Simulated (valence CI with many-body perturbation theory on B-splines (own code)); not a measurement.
# Es83+ in brief

Level of theory: relativistic CI+MBPT: six valence electrons over a frozen Dirac-Fock core [Ne], radial functions for each j: 9 s, 9 p, 8 d, 6 f, 3 g, 1 h, with the one-electron correlation potential Σ1, the two-electron term Σ2, the three-electron term Σ3, Breit, model QED; selected CI, second order for the rest, scaled by the run's own slope (own B-spline code, finite nucleus).

No measured spectrum was set against this ion. As an estimate, large intervals hold to a few tenths of a per cent, small ones and those within an open d or f shell to about a per cent. Among the levels kept, up to 1400 cm⁻¹ of a level comes from second order outside the variational space, and about a tenth of that is noise between levels of different J, which matters for small intervals.

Levels are named by their leading jj configuration (3d3/2^4 stands for four electrons in 3d with j = 3/2), which in mixed levels can hold well under half, so a name can repeat and another be missing.

Rates and lifetimes use the calculated energies. Strong lines usually hold to 10 to 20 %, long lifetimes can be off by a factor of two.

What is the ground level?

(3s^2 3p1/2^2 3p3/2^2) J=2, composition 67 % 3s²3p⁴ ³P + 33 % 3s²3p⁴ ¹D, g = 1.312.

What are the static dipole polarisabilities of the lowest levels?

(3s^2 3p1/2^2 3p3/2^2) J=2 0.000718; (3s^2 3p1/2^2 3p3/2^2) J=0 0.000716 bohr³, of which the core gives 1.13e-05.

Where does the other parity begin?

At (3s^2 3p1/2^2 3p3/2 3d3/2) J=2, 344.0 eV.

Among levels below 2215.9 eV, which E1 lines absorb most strongly from the ground level?

to (3s^2 3p1/2 3p3/2^2 3d3/2) J=2 at 0.6516 nm, f = 0.388; to (3s^2 3p1/2 3p3/2^2 3d3/2) J=3 at 0.6569 nm, f = 0.336; to (3s^2 3p1/2 3p3/2^2 3d3/2) J=1 at 0.6481 nm, f = 0.173.

Name the longest-lived excited levels whose lifetime is computed, and their main decay.

(3s^2 3p1/2^2 3p3/2 3d3/2) J=0 at 357.8 eV lives 402 ms, mostly by M1 to (3s^2 3p1/2^2 3p3/2 3d3/2) J=1; (3s^2 3p1/2^2 3p3/2^2) J=0 at 29.1 eV lives 39.3 ms, mostly by E2 to (3s^2 3p1/2^2 3p3/2^2) J=2; (3s^2 3p1/2^2 3p3/2 3d5/2) J=4 at 655.9 eV lives 6.51 ns, mostly by M1 to (3s^2 3p1/2^2 3p3/2 3d3/2) J=3.

How well does LS coupling describe the low levels?

Among the lowest 20 levels the leading LS term, summed over configurations, holds 45 % on average. For single configurations the figures are 45 % in LS and 100 % in jj coupling. Terms mix most in the J = 2 level at 1039.4 eV, where the leading one holds 23 %.

What is the ionisation energy?

11935 eV; NIST lists 11930 ± 190 eV (theoretical).

The run behind this took 12 min on one thread of Intel Xeon at 2.3 GHz. The host was shared with other jobs.
